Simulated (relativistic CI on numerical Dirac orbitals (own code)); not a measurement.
## Line list: Electric-dipole lines, Bh⁶⁶⁺

These numbers are calculated, not measured: Dirac-Coulomb-Breit CI, orbitals from a KLI potential per configuration, QED by a radiative potential, unscaled Slater integrals (own radial code, finite nucleus).

Configurations in the expansion (outside the closed core [Ar] 3d10): 4s2.4p6.4d5, 4s2.4p6.4d4.4f, 4s2.4p5.4d6, 4s2.4p5.4d5.4f, 4s.4p6.4d6, 4s.4p6.4d5.4f, 4s2.4p6.4d3.4f.5s, 4s2.4p6.4d4.5s, 4s2.4p6.4d4.5p, 4s2.4p6.4d4.5d, 4s2.4p5.4d5.5s, 4s2.4p6.4d4.5f, 4s2.4p6.4d3.5s.5p, 4s2.4p6.4d4.5g, 4p6.4d6.4f, 4s.4p6.4d4.4f.5s, 4s2.4p6.4d4.6s, 4p6.4d7, 4p5.4d8, 4p5.4d7.4f, 4s2.4p6.4d3.5s2, 4s2.4p6.4d2.4f.5s2, 4s2.4p5.4d3.4f.5s2, 4s.4p6.4d3.4f.5s2. Double excitations out of closed p, d and f shells are left out; levels of such configurations are missing from the list, as are those of other unlisted configurations, and high levels can miss mixing partners. These lack a partner that the ground configuration has and come out too high: 4s2.4p5.4d5.5s.

| λ vac (Å) | Lower | Upper | A (s⁻¹) | E lower (eV) | E upper (eV) |
| --- | --- | --- | --- | --- | --- |
| 23.401 | 4s2.4p6.4d5 2D_5/2 [1] | 4s2.4p6.4d4.4f 2D°_5/2 [88] | 1.26e+13 | 0.000 | 529.815 |
| 23.407 | 4s2.4p6.4d5 2D_5/2 [1] | 4s2.4p6.4d4.4f 2P°_3/2 [87] | 3.93e+12 | 0.000 | 529.699 |
| 23.486 | 4s2.4p6.4d5 6S_5/2 [2] | 4s2.4p6.4d4.4f 4P°_3/2 [220] | 7.22e+12 | 114.711 | 642.617 |
| 23.536 | 4s2.4p6.4d5 2G_9/2 [6] | 4s2.4p6.4d4.4f 2H°_9/2 [243] | 1.76e+12 | 127.231 | 654.009 |
| 23.546 | 4s2.4p6.4d5 2D_5/2 [1] | 4s2.4p6.4d4.4f 4P°_3/2 [83] | 7.18e+12 | 0.000 | 526.552 |
| 23.564 | 4s2.4p6.4d5 4G_7/2 [3] | 4s2.4p6.4d4.4f 2G°_9/2 [232] | 1.69e+12 | 122.262 | 648.414 |
| 23.565 | 4s2.4p6.4d5 2G_9/2 [6] | 4s2.4p6.4d4.4f 4F°_7/2 [242] | 2.44e+12 | 127.231 | 653.367 |
| 23.577 | 4s2.4p6.4d5 6S_5/2 [11] | 4s2.4p6.4d4.4f 6P°_3/2 [395] | 8.66e+12 | 236.205 | 762.071 |
| 23.581 | 4s2.4p6.4d5 4G_7/2 [3] | 4s2.4p6.4d4.4f 4P°_5/2 [230] | 7.06e+12 | 122.262 | 648.046 |
| 23.622 | 4s2.4p6.4d5 2D_5/2 [7] | 4s2.4p6.4d4.4f 2F°_5/2 [250] | 3.16e+12 | 130.477 | 655.349 |
| 23.628 | 4s2.4p6.4d5 6S_5/2 [2] | 4s2.4p6.4d4.4f 2F°_5/2 [214] | 7.40e+12 | 114.711 | 639.451 |
| 23.634 | 4s2.4p6.4d5 2H_11/2 [4] | 4s2.4p6.4d4.4f 2H°_11/2 [229] | 7.11e+12 | 123.229 | 647.832 |
| 23.721 | 4s2.4p6.4d5 2D_5/2 [1] | 4s2.4p6.4d4.4f 2G°_7/2 [80] | 3.45e+12 | 0.000 | 522.675 |
| 23.725 | 4s2.4p6.4d5 6S_5/2 [2] | 4s2.4p6.4d4.4f 2G°_7/2 [205] | 2.39e+12 | 114.711 | 637.301 |
| 23.763 | 4s2.4p6.4d5 2D_3/2 [10] | 4s2.4p6.4d4.4f 2F°_5/2 [274] | 8.66e+12 | 147.484 | 669.248 |
| 23.779 | 4s2.4p6.4d5 2G_9/2 [6] | 4s2.4p6.4d4.4f 2F°_7/2 [233] | 2.99e+12 | 127.231 | 648.643 |
| 23.789 | 4s2.4p6.4d5 2G_9/2 [6] | 4s2.4p6.4d4.4f 2G°_9/2 [232] | 3.66e+12 | 127.231 | 648.414 |
| 23.790 | 4s2.4p6.4d5 2D_5/2 [1] | 4s2.4p6.4d4.4f 2F°_7/2 [78] | 4.62e+12 | 0.000 | 521.161 |
| 23.791 | 4s2.4p6.4d5 2F_7/2 [8] | 4s2.4p6.4d4.4f 2H°_9/2 [243] | 5.02e+12 | 132.859 | 654.009 |
| 23.791 | 4s2.4p6.4d5 4D_7/2 [12] | 4s2.4p6.4d4.4f 4F°_5/2 [399] | 5.34e+12 | 242.498 | 763.641 |
| 23.811 | 4s2.4p6.4d5 4D_7/2 [12] | 4s2.4p6.4d4.4f 4D°_7/2 [397] | 4.06e+12 | 242.498 | 763.189 |
| 23.816 | 4s2.4p6.4d5 2G_9/2 [6] | 4s2.4p6.4d4.4f 2H°_11/2 [229] | 3.58e+12 | 127.231 | 647.832 |
| 23.820 | 4s2.4p6.4d5 2F_7/2 [8] | 4s2.4p6.4d4.4f 4F°_7/2 [242] | 2.46e+12 | 132.859 | 653.367 |
| 23.887 | 4s2.4p6.4d5 4D_3/2 [5] | 4s2.4p6.4d4.4f 2F°_5/2 [221] | 3.36e+12 | 123.947 | 642.996 |
| 23.943 | 4s2.4p6.4d5 4G_9/2 [14] | 4s2.4p6.4d4.4f 2G°_9/2 [394] | 3.41e+12 | 244.153 | 761.994 |
| 23.995 | 4s2.4p6.4d5 2H_11/2 [4] | 4s2.4p6.4d4.4f 2I°_13/2 [217] | 5.06e+12 | 123.229 | 639.938 |
| 24.026 | 4s2.4p6.4d5 4G_7/2 [3] | 4s2.4p6.4d4.4f 4F°_9/2 [208] | 3.00e+12 | 122.262 | 638.306 |
| 24.027 | 4s2.4p6.4d5 2D_5/2 [1] | 4s2.4p6.4d4.4f 4D°_7/2 [73] | 1.27e+12 | 0.000 | 516.019 |
| 24.038 | 4s2.4p6.4d5 2F_7/2 [8] | 4s2.4p6.4d4.4f 2F°_7/2 [233] | 2.31e+12 | 132.859 | 648.643 |
| 24.042 | 4s2.4p6.4d5 4G_11/2 [13] | 4s2.4p6.4d4.4f 4H°_13/2 [380] | 4.15e+12 | 242.752 | 758.441 |
| 24.049 | 4s2.4p6.4d5 2F_7/2 [8] | 4s2.4p6.4d4.4f 2G°_9/2 [232] | 1.90e+12 | 132.859 | 648.414 |
| 24.058 | 4s2.4p6.4d5 2H_11/2 [4] | 4s2.4p6.4d4.4f 2I°_13/2 [211] | 2.59e+12 | 123.229 | 638.594 |
| 24.071 | 4s2.4p6.4d5 2H_11/2 [4] | 4s2.4p6.4d4.4f 4F°_9/2 [208] | 1.53e+12 | 123.229 | 638.306 |
| 24.071 | 4s2.4p6.4d5 2H_11/2 [4] | 4s2.4p6.4d4.4f 2H°_11/2 [207] | 3.15e+12 | 123.229 | 638.297 |
| 24.073 | 4s2.4p6.4d5 4G_7/2 [3] | 4s2.4p6.4d4.4f 2G°_7/2 [205] | 2.59e+12 | 122.262 | 637.301 |
| 24.153 | 4s2.4p6.4d5 2D_5/2 [7] | 4s2.4p6.4d4.4f 2F°_7/2 [223] | 3.68e+12 | 130.477 | 643.802 |
| 24.216 | 4s2.4p6.4d5 2I_13/2 [15] | 4s2.4p6.4d4.4f 4H°_13/2 [380] | 3.12e+12 | 246.458 | 758.441 |
| 24.260 | 4s2.4p6.4d5 2G_9/2 [6] | 4s2.4p6.4d4.4f 2H°_11/2 [207] | 3.86e+12 | 127.231 | 638.297 |
| 24.304 | 4s2.4p6.4d5 2I_13/2 [15] | 4s2.4p6.4d4.4f 2K°_15/2 [377] | 5.90e+12 | 246.458 | 756.590 |
| 24.746 | 4s2.4p6.4d5 6S_5/2 [11] | 4s2.4p6.4d4.4f 4P°_5/2 [347] | 3.50e+12 | 236.205 | 737.236 |
| 24.897 | 4s2.4p6.4d5 2H_9/2 [19] | 4s2.4p6.4d4.4f 2H°_9/2 [367] | 2.93e+12 | 253.735 | 751.730 |
| 25.072 | 4s2.4p6.4d5 4G_9/2 [14] | 4s2.4p6.4d4.4f 2H°_11/2 [349] | 1.97e+12 | 244.153 | 738.666 |
| 25.310 | 4s2.4p6.4d5 6S_5/2 [2] | 4s2.4p6.4d4.4f 4D°_7/2 [162] | 1.60e+12 | 114.711 | 604.571 |
| 25.551 | 4s2.4p6.4d5 2H_11/2 [4] | 4s2.4p6.4d4.4f 2G°_9/2 [165] | 1.41e+12 | 123.229 | 608.465 |
| 26.855 | 4s2.4p6.4d5 2I_13/2 [15] | 4s2.4p5.4d6 2H°_11/2 [317] | 1.97e+12 | 246.458 | 708.137 |

Terms are leading LS components. Brackets give the number of a level in order of energy, since labels repeat. The list gives strong lines, with weight on those to low levels, without lines whose two gauges differ by over a factor of 2.5, among the lowest 400 of 10805 levels, so that lines to higher ones, which can be the strongest, are missing. Levels whose partners in the same complex of configurations lie outside the list can be far off, and so can their lines. Rates are taken at the computed energies, electric ones in the length gauge.

At this charge energies of transitions that change n are usually good to better than 1 %, and those within a shell (Δn = 0) to a few per cent.

LS names give the leading component of a level, which can be under half, so a name can repeat, a term be missing and a line seem to break the LS rules.

Cost: the calculation behind this took 13 s of wall time on one thread of Arm Neoverse V2. The host was shared, so the time is rough.
